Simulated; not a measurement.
Charge is removed step by step from the 3d down level of At, starting from [Ar] 3d(up 5, down 5) 4s2 4p6 4d10 4f14 5s2 5p6 5d10 6s2 6p5. Calculated with a radial shooting solver on a logarithmic mesh with Libxc functionals: scalar-relativistic Kohn-Sham, PBE, spin-polarised, spherical densities, point nucleus; open shells are filled with parallel spins first (spin-orbit coupling, left out, can overturn this in heavy ions).

removed (e)  E - E(0) (eV)  eigenvalue (eV)  E minus straight line (eV)
0                    0.000          -2786.9                       0.000
0.25                697.87          -2807.3                      -7.708
0.5                 1400.9          -2827.9                     -10.309
0.75                2109.0          -2848.6                      -7.755
1                   2822.3          -2869.5                       0.000

Removing the whole electron costs 2822.3 eV by Delta-SCF, against 2786.9 eV from minus the eigenvalue at the starting occupation. Slater's transition state (half an electron removed) gives 2827.9 eV. Integrating minus the eigenvalue over the occupation (Janak's theorem) gives 2828.0 eV. In this scalar-relativistic scheme the density is built from large components alone, so the theorem holds only approximately. The mean slope of the eigenvalue, de/dn, is 82.6 eV per electron.

Time and hardware: 5 timed runs behind this took 0.29 to 0.31 s of wall time each (median 0.31 s), on one thread (processor not recorded).
